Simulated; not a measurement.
The rutherfordium ion Rf3+, 101 electrons, occupied as [Rn] 5f14 7s1.

All-electron calculation, non-relativistic Kohn-Sham, exchange-only B88, spin-polarised, spherical densities, point nucleus; open shells are filled with parallel spins first (spin-orbit coupling, left out, can overturn this in heavy ions); relativity is left out, which matters for an element this heavy. Program: a radial shooting solver on a logarithmic mesh with Libxc functionals.

Energy parts (Ry):
total: -68670.7017
kinetic: 68670.7017
electron-nucleus: -162771.2331
Hartree: 26485.1113
exchange: -1055.2815

Orbitals (lengths in bohr, moments of r in powers of bohr; r(90%) holds 90 % of the orbital's charge):
1s up: occ. 1; eigenvalue (Ry) -9526.934; r(90%) 0.0258; <1/r> 103.4; <r> 0.01453
1s down: occ. 1; eigenvalue (Ry) -9526.934; r(90%) 0.0258; <1/r> 103.4; <r> 0.01453
2s up: occ. 1; eigenvalue (Ry) -1695.263; r(90%) 0.0926; <1/r> 24.66; <r> 0.06052
2s down: occ. 1; eigenvalue (Ry) -1695.262; r(90%) 0.0926; <1/r> 24.66; <r> 0.06052
2p up: occ. 3; eigenvalue (Ry) -1647.104; r(90%) 0.0821; <1/r> 24.71; <r> 0.05096
2p down: occ. 3; eigenvalue (Ry) -1647.104; r(90%) 0.0821; <1/r> 24.71; <r> 0.05096
3s up: occ. 1; eigenvalue (Ry) -445.8132; r(90%) 0.217; <1/r> 9.818; <r> 0.1493
3s down: occ. 1; eigenvalue (Ry) -445.8128; r(90%) 0.217; <1/r> 9.818; <r> 0.1493
3p up: occ. 3; eigenvalue (Ry) -421.5815; r(90%) 0.209; <1/r> 9.791; <r> 0.1411
3p down: occ. 3; eigenvalue (Ry) -421.5811; r(90%) 0.209; <1/r> 9.791; <r> 0.1411
3d up: occ. 5; eigenvalue (Ry) -376.2693; r(90%) 0.187; <1/r> 9.758; <r> 0.1216
3d down: occ. 5; eigenvalue (Ry) -376.2690; r(90%) 0.187; <1/r> 9.758; <r> 0.1216
4s up: occ. 1; eigenvalue (Ry) -120.9594; r(90%) 0.442; <1/r> 4.557; <r> 0.3117
4s down: occ. 1; eigenvalue (Ry) -120.9587; r(90%) 0.442; <1/r> 4.557; <r> 0.3117
4p up: occ. 3; eigenvalue (Ry) -109.2768; r(90%) 0.443; <1/r> 4.489; <r> 0.3092
4p down: occ. 3; eigenvalue (Ry) -109.2761; r(90%) 0.443; <1/r> 4.489; <r> 0.3092
4d up: occ. 5; eigenvalue (Ry) -87.35409; r(90%) 0.442; <1/r> 4.357; <r> 0.3015
4d down: occ. 5; eigenvalue (Ry) -87.35341; r(90%) 0.442; <1/r> 4.357; <r> 0.3015
4f up: occ. 7; eigenvalue (Ry) -56.58366; r(90%) 0.428; <1/r> 4.162; <r> 0.2813
4f down: occ. 7; eigenvalue (Ry) -56.58306; r(90%) 0.428; <1/r> 4.162; <r> 0.2813
5s up: occ. 1; eigenvalue (Ry) -28.42177; r(90%) 0.876; <1/r> 2.195; <r> 0.6231
5s down: occ. 1; eigenvalue (Ry) -28.42057; r(90%) 0.876; <1/r> 2.195; <r> 0.6230
5p up: occ. 3; eigenvalue (Ry) -23.53939; r(90%) 0.910; <1/r> 2.108; <r> 0.6425
5p down: occ. 3; eigenvalue (Ry) -23.53809; r(90%) 0.910; <1/r> 2.108; <r> 0.6425
5d up: occ. 5; eigenvalue (Ry) -14.79303; r(90%) 1.00; <1/r> 1.915; <r> 0.6931
5d down: occ. 5; eigenvalue (Ry) -14.79138; r(90%) 1.00; <1/r> 1.915; <r> 0.6931
6s up: occ. 1; eigenvalue (Ry) -5.53804; r(90%) 1.97; <1/r> 0.9272; <r> 1.390
6s down: occ. 1; eigenvalue (Ry) -5.52935; r(90%) 1.96; <1/r> 0.9287; <r> 1.387
5f up: occ. 7; eigenvalue (Ry) -4.16537; r(90%) 1.36; <1/r> 1.487; <r> 0.8790
5f down: occ. 7; eigenvalue (Ry) -4.16211; r(90%) 1.36; <1/r> 1.488; <r> 0.8782
6p up: occ. 3; eigenvalue (Ry) -4.13419; r(90%) 2.21; <1/r> 0.8299; <r> 1.540
6p down: occ. 3; eigenvalue (Ry) -4.11993; r(90%) 2.19; <1/r> 0.8335; <r> 1.532
7s up: occ. 1; eigenvalue (Ry) -1.74303; r(90%) 4.46; <1/r> 0.3924; <r> 3.184
7s down: occ. 0; eigenvalue (Ry) -1.61751; r(90%) 4.47; <1/r> 0.3972; <r> 3.165

The highest occupied level is 7s up at -23.715 eV. The electron density at the nucleus is 8.153e+05 e/bohr^3. Spin moment in Bohr magnetons: 1.

Time and hardware: the calculation behind this took 0.49 s of wall time on one thread (processor not recorded).
